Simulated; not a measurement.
CHFGeO, SMILES `O=[CH][Ge][F]` (charge 0, multiplicity 3).

Z-matrix (Å, degrees):
```
C
O 1 1.1964
H 1 1.1071 2 126.55
Ge 1 2.0712 3 104.61 2 180.00
F 4 1.7803 1 95.12 3 -0.01
```
Charge 0, spin multiplicity 3.

### Question
Give the CASSCF energy (equal to the ROHF energy for a triplet in this active space) and the corrected energy for frozen-core SC-NEVPT2@CASSCF(2e,2o)/cc-pVTZ // B3LYP-D3(BJ)/def2-TZVP.

### Answer

```yaml
CASSCF energy: -2288.1795 Ha
corrected_energy: -2288.9802 Ha
```
